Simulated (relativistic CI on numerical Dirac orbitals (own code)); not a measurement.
Calculated levels, Ra20+

Calculated at this level of theory: Dirac-Coulomb-Breit CI, KLI orbitals optimised for each configuration, QED by a radiative potential, unscaled Slater integrals (own radial code, finite nucleus).

Configuration list (outside the closed core [Kr] 4d10): 4f14.5s2.5p6, 4f14.5s2.5p5.5d, 4f14.5s.5p6.5d, 4f14.5s2.5p5.5f, 4f14.5s.5p6.5f, 4f14.5s2.5p5.5g, 4f14.5s2.5p5.6s, 4f14.5s.5p6.5g, 4f14.5s2.5p5.6p, 4f13.5s2.5p6.5d, 4f14.5s2.5p5.6d, 4f14.5s.5p6.6s, 4f14.5s.5p6.6p, 4f14.5s2.5p5.7s, 4f14.5s2.5p5.6f, 4f13.5s2.5p6.6s, 4f14.5p6.5d2, 4f14.5p5.5d3, 4f14.5p5.5d2.5f, 4f14.5p5.5d2.5g, 4f14.5p5.5d2.6s, 4f14.5p6.5f2, 4f14.5p5.5d.5f2, 4f14.5p5.5f3, 4f14.5p5.5f2.5g, 4f14.5p5.5f2.6s, 4f14.5p6.5g2, 4f14.5p5.5d.5g2, 4f14.5p5.5f.5g2, 4f14.5p5.5g3, 4f14.5p5.5g2.6s. Double excitations out of closed p, d and f shells are left out; levels of such configurations are missing from the list, as are those of other unlisted configurations, and high levels can miss mixing partners. These lack a partner that the ground configuration has and come out too high: 4f14.5s2.5p5.6p, 4f13.5s2.5p6.5d, 4f14.5s2.5p5.6d, 4f14.5s2.5p5.7s, 4f14.5s2.5p5.6f.

```
No.    Configuration  Term  J  E (cm⁻¹)    %  Landé g  Lifetime (s)
  1     4f14.5s2.5p6    1S  0         0  100                       
  2  4f14.5s2.5p5.5d   3P°  0    674138  100                       
  3  4f14.5s2.5p5.5d   3P°  1    692904   77    1.266      1.68e-09
  4  4f14.5s2.5p5.5d   3F°  3    707897   59    1.076      5.98e-02
  5  4f14.5s2.5p5.5d   3D°  2    713797   54    1.100      8.33e-03
  6  4f14.5s2.5p5.5d   3F°  4    754883  100    1.249      8.16e-04
  7  4f14.5s2.5p5.5d   1D°  2    766723   49    1.187      1.73e-04
  8  4f14.5s2.5p5.5d   3D°  3    791046   68    1.225      1.99e-04
  9  4f14.5s2.5p5.5d   3D°  1    864096   45    0.851      2.25e-12
 10  4f14.5s2.5p5.5d   3F°  2   1075314   71    0.773      1.03e-06
 11  4f14.5s2.5p5.5d   3P°  2   1143213   42    1.267      1.02e-06
 12  4f14.5s2.5p5.5d   3F°  3   1152873   40    1.111      9.38e-07
 13  4f14.5s2.5p5.5d   1P°  1   1170692   61    0.879      6.72e-13
 14   4f14.5s.5p6.5d    3D  1   1546850   62    0.498      1.11e-11
 15  4f14.5s2.5p5.6s   3P°  2   1561891  100    1.499      4.40e-08
 16   4f14.5s.5p6.5d    3D  2   1568919   60    1.137      6.28e-12
 17  4f14.5s2.5p5.6s   1P°  1   1571168   65    1.172      1.99e-12
 18   4f14.5s.5p6.5d    3D  3   1614834   53    1.281      5.40e-12
 19  4f14.5s2.5p5.5f    3G  4   1651224   58    1.042      1.94e-12
 20  4f14.5s2.5p5.5f    3G  5   1653507  100    1.199      2.17e-12
 21  4f14.5s2.5p5.5f    1F  3   1665304   40    0.957      1.87e-12
 22   4f14.5s.5p6.5d    1D  2   1671081   53    1.028      1.45e-12
 23  4f14.5s2.5p5.5f    3F  4   1681011   67    1.169      2.10e-12
 24  4f14.5s2.5p5.5f    3D  1   1684293   62    0.498      8.40e-13
 25  4f14.5s2.5p5.5f    3F  2   1691767   42    0.871      2.78e-12
 26   4f14.5s.5p6.5d    3D  3   1707876   45    1.230      1.12e-12
 27   4f14.5s.5p6.5d    1D  2   1720963   29    1.070      1.06e-12
 28  4f14.5s2.5p5.6p    3P  1   1767310   47    1.570      2.82e-12
 29  4f14.5s2.5p5.6p    3D  2   1773525   51    1.159      2.73e-12
 30  4f14.5s2.5p5.6p    1P  1   1911736   56    1.285      3.04e-12
 31  4f14.5s2.5p5.6p    3D  3   1912910  100    1.333      2.92e-12
 32  4f14.5s2.5p5.6p    3P  2   1926260   67    1.336      2.85e-12
 33  4f14.5s2.5p5.6s   3P°  0   1941173   99               5.68e-09
 34  4f14.5s2.5p5.6s   3P°  1   1946375   65    1.324      5.87e-12
 35  4f14.5s2.5p5.6p    1S  0   1950664   59               3.15e-12
 36  4f13.5s2.5p6.5d   3P°  2   2027554   70    1.379      1.32e-07
 37  4f14.5s2.5p5.5f    3G  3   2028123   71    0.829      1.91e-12
 38  4f13.5s2.5p6.5d   3H°  5   2037940   52    1.029      5.07e-08
 39  4f14.5s2.5p5.5f    3G  4   2046899   39    1.086      2.17e-12
 40  4f13.5s2.5p6.5d   3F°  3   2047574   42    1.158      5.26e-08
 41  4f14.5s2.5p5.5f    3D  3   2048499   51    1.198      1.71e-12
 42  4f13.5s2.5p6.5d   3G°  4   2052626   44    1.071      6.74e-08
 43  4f14.5s2.5p5.5f    3F  2   2054928   43    0.888      1.86e-12
 44  4f13.5s2.5p6.5d   3P°  1   2095025   66    1.158      5.33e-10
 45  4f13.5s2.5p6.5d   3H°  6   2099076  100    1.164      1.25e-08
 46  4f13.5s2.5p6.5d   3H°  4   2101514   85    0.849      5.02e-08
 47  4f13.5s2.5p6.5d   1D°  2   2102895   32    1.079      5.11e-08
 48  4f13.5s2.5p6.5d   1D°  2   2110545   55    0.870      3.61e-08
 49  4f13.5s2.5p6.5d   3D°  3   2115092   49    1.115      7.02e-08
 50  4f13.5s2.5p6.5d   3F°  4   2116417   55    1.134      2.63e-08
 51  4f13.5s2.5p6.5d   3G°  5   2118881   83    1.162      1.15e-07
 52  4f13.5s2.5p6.5d   3G°  3   2122427   50    0.873      5.25e-08
 53  4f13.5s2.5p6.5d   1P°  1   2133926   88    0.957      9.21e-13
 54  4f13.5s2.5p6.5d   3P°  0   2150517  100               1.44e-08
 55  4f14.5s2.5p5.6p    3D  1   2151168   72    0.667      2.83e-12
 56  4f13.5s2.5p6.5d   3D°  1   2166499   57    0.868      6.99e-12
 57  4f13.5s2.5p6.5d   3H°  5   2169325   48    1.032      3.02e-08
 58  4f13.5s2.5p6.5d   3D°  2   2174533   50    0.988      1.88e-08
 59  4f14.5s2.5p5.6p    3P  0   2178895   59               2.99e-12
 60  4f13.5s2.5p6.5d   3F°  3   2182019   47    1.006      1.35e-08
 61  4f13.5s2.5p6.5d   3G°  4   2184672   53    1.032      7.06e-08
 62  4f14.5s2.5p5.6d   3P°  0   2229544   99               5.33e-12
 63  4f14.5s2.5p5.6d   3P°  1   2238179   73    1.234      5.19e-12
 64  4f14.5s2.5p5.6d   3F°  3   2242915   53    1.060      5.14e-12
 65  4f14.5s2.5p5.6d   3D°  2   2249010   57    1.114      5.14e-12
 66  4f14.5s2.5p5.6d   3F°  4   2267806  100    1.249      6.83e-12
 67  4f14.5s2.5p5.6d   1D°  2   2271493   53    1.170      7.02e-12
 68  4f14.5s2.5p5.6d   1P°  1   2279282   65    0.944      6.47e-12
 69  4f14.5s2.5p5.6d   3D°  3   2279462   72    1.241      7.04e-12
 70  4f14.5s2.5p5.6p    3P  1   2293033   52    1.479      2.99e-12
```

Energies count from the lowest computed level; ° marks odd parity; lifetimes are radiative, by E1, M1, E2, M2, E3 decay to levels of this space only; some are left blank where a channel outside the calculation adds to the decay or the decay crosses a small, uncertain gap.

The mean weight of the leading LS term, summed over parents, in these 70 levels is 63 %, and that of the leading jj configuration (from the same eigenvectors) 91 %, so jj coupling describes them better and the LS labels are nominal.

At this charge energies of transitions that change n are usually good to better than 1 %, and those within a shell (Δn = 0) to a few per cent.

LS names give the leading component of a level, which can be under half, so a name can repeat, a term be missing and a line seem to break the LS rules.

The run behind this took 7.2 s (wall time) on one thread of Arm Neoverse V2. The host was shared with other jobs.
